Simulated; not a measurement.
`CSC(O)[SiH3]` + `[CH3][Ga]([CH3])[OH]` → `[CH3][Ga]([CH3])[O][SiH3]` + `CSCO`  (ligand exchange at the Si–C bond)

Calculated with an electronic-structure code (gas phase, PBE0-D4/def2-TZVP geometries, no zero-point term in ΔE). CBS: MP2 limit from def2 TZ/QZ plus the TZ coupled-cluster correction, frozen cores. Functionals use def2-TZVPP. B3LYP here is the variant with VWN-RPA as its local correlation; programs differ in this. For Ga outer-core shells are correlated without core-valence functions, which leaves a few kJ/mol of doubt a bond. Scalar relativity is left out up to krypton. Each species was taken in one conformer, which may not be the lowest.

`CSC(O)[SiH3]`:

```xyz
13

C    -1.418   -1.912    0.042
S    -1.345   -0.134   -0.227
C     0.385    0.173    0.075
O     0.669    0.030    1.463
Si    0.779    1.921   -0.568
H    -1.080   -2.154    1.049
H    -0.819   -2.446   -0.698
H    -2.462   -2.208   -0.065
H     0.957   -0.562   -0.510
H     1.611    0.182    1.594
H     2.109    2.297   -0.010
H    -0.241    2.888   -0.094
H     0.854    1.928   -2.051
```

`[CH3][Ga]([CH3])[OH]`:

Z-matrix (Å, degrees):
```
C
Ga 1 1.957
H 1 1.093 2 110.7
H 1 1.090 2 110.3 3 -120.4
H 1 1.093 2 110.9 3 119.0
C 2 1.967 1 129.2 3 -60.2
O 2 1.800 1 112.8 3 119.6
H 6 1.091 2 112.0 1 -175.4
H 6 1.093 2 110.1 1 64.0
H 6 1.093 2 110.5 1 -54.2
H 7 0.959 2 114.3 1 -180.0
```

`[CH3][Ga]([CH3])[O][SiH3]`:

Cartesian coordinates in Å:
```
C 0.254 1.544 -1.239
Ga -0.070 -0.286 -0.621
C -0.382 -1.977 -1.550
O -0.078 -0.489 1.171
Si 0.111 0.393 2.519
H 0.237 1.622 -2.326
H -0.504 2.215 -0.826
H 1.225 1.892 -0.877
H -1.239 -2.487 -1.105
H 0.487 -2.627 -1.422
H -0.559 -1.842 -2.617
H 1.282 -0.093 3.302
H 0.337 1.838 2.211
H -1.100 0.295 3.380
```

`CSCO`:

```xyz
10

C     0.645    1.398    0.052
S    -0.044    0.220    1.224
C    -0.195   -1.218    0.149
O    -1.113   -1.070   -0.897
H     0.666    2.370    0.545
H     1.662    1.120   -0.229
H     0.017    1.462   -0.836
H    -0.452   -2.045    0.821
H     0.769   -1.434   -0.315
H    -1.955   -0.804   -0.513
```

CCSD(T)/CBS gives -132.5 kJ/mol.

Problem. Another level gave -127.3 kJ/mol. Which?
A. B3LYP/def2-TZVPP
B. PBE0-D4/def2-TZVPP
C. PBE/def2-TZVPP
D. HF/def2-TZVPP

Solution. B. PBE0-D4 -127.3, B3LYP -138.3, PBE -119.2, HF/def2-TZVPP -164.9 kJ/mol.

Largest T1 diagnostic among the species: 0.013.

From PBE to PBE0 (25 % exact exchange), in def2-TZVPP and without D4, ΔE moves by −9.0 kJ/mol. In def2-TZVPP, CCSD(T) changes the Hartree–Fock value by +29.9 kJ/mol (the triples alone add +4.4 kJ/mol) and MP2 changes it by +29.2 kJ/mol.

CCSD(T)/CBS has its own doubt, a few kJ/mol and more with outer-core shells, so smaller differences from it don't rank the levels.

Wall times of runs on species here (10 to 14 atoms): PBE0-D4/def2-TZVPP single point (4 runs), 2.1 to 4.6 s each on 2 to 4 threads, plus one NVIDIA H100 GPU for one of the runs; PBE0-D4/def2-TZVP relaxation (4 runs), 26 s to 2 min each on 2 to 4 threads, plus one NVIDIA H100 GPU for one of the runs; CCSD(T)/def2-TZVPP single point (4 runs), 9 s to 3.7 min each on 2 to 4 threads, plus one NVIDIA H100 GPU for one of the runs; PBE0-D4/def2-TZVP vibrational analysis (3 runs), 2 to 2.1 min each on 2 to 4 threads, plus one NVIDIA H100 GPU for one of the runs. They ran on various AMD EPYC and Arm Neoverse processors (where recorded). Some hosts and some GPUs were shared, so the times are rough. The program was a development build.
